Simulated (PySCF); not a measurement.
M06-L on Po- (polonium, charge -1), [Xe] 4f14 5d10 6s2 6p5, 2P determinant. All numbers are calculated (PySCF 2.14, the spin-free X2C one-electron Hamiltonian (Gaussian nucleus), in aug-cc-pVQZ-DK3 (10s9p7d4f2g, 118 functions)).

```
cycle= 1 E= -22194.4452344247  delta_E= -0.00983  |g|= 0.0275  |ddm|= 2.35
cycle= 2 E= -22194.44555662  delta_E= -0.000322  |g|= 0.0114  |ddm|= 0.468
cycle= 3 E= -22194.4456257335  delta_E= -6.91e-05  |g|= 0.00464  |ddm|= 0.105
cycle= 4 E= -22194.445639209  delta_E= -1.35e-05  |g|= 0.00134  |ddm|= 0.0262
cycle= 5 E= -22194.4456401388  delta_E= -9.3e-07  |g|= 0.000287  |ddm|= 0.0355
cycle= 6 E= -22194.4456402402  delta_E= -1.01e-07  |g|= 6.46e-05  |ddm|= 0.0102
cycle= 7 E= -22194.4456402473  delta_E= -7.14e-09  |g|= 1.23e-05  |ddm|= 0.00333
cycle= 8 E= -22194.4456402476  delta_E= -2.55e-10  |g|= 6.49e-07  |ddm|= 0.000449
converged SCF energy = -22194.4456402476  <S^2> = 0.75254095  2S+1 = 2.0025393
```

Highest occupied orbital energy: 0.719 eV; ⟨L²⟩ = 2.03; populations by l: s 12.00, p 29.00, d 30.00, f 14.00.

Can this result be used?

With care. The run converged. Spin-orbit coupling, absent here, splits the open shell strongly. At M06-L the highest occupied level has a positive energy, so only the finite basis holds that electron; in a semilocal or global hybrid functional this comes from self-interaction and does not mean that the real anion is unbound.
